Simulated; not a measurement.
Here is a job for the program.
Input:
```yaml
crystal:
  periodic: [false, false, false]
  atoms:
    - {symbol: F, position_ang: [2.31494773, -0.25956150, 0.00875052]}
    - {symbol: B, position_ang: [1.11718203, -0.12526306, 0.00422296]}
    - {symbol: B, position_ang: [-0.65556670, 0.07350485, -0.00247805]}
    - {symbol: F, position_ang: [-1.16256958, 1.24631215, 0.11347385]}
    - {symbol: F, position_ang: [-1.40883111, -0.95799609, -0.12319377]}
basis:
  gaussian:
    orbitals: STO-3G
total_charge: 1
magnetization: {spin_polarized: false}
correlation: {method: ccsd_t, electrons: outside_noble_gas}
accuracy: high
```

Estimate the MP2 correlation energy that the program with CCSD(T)/STO-3G returns for this input.

-0.1601 Eh

What is the computed number of basis functions (CCSD(T)/STO-3G)?

25

Give the total energy at the level CCSD(T)/STO-3G.

-342.9726 Eh
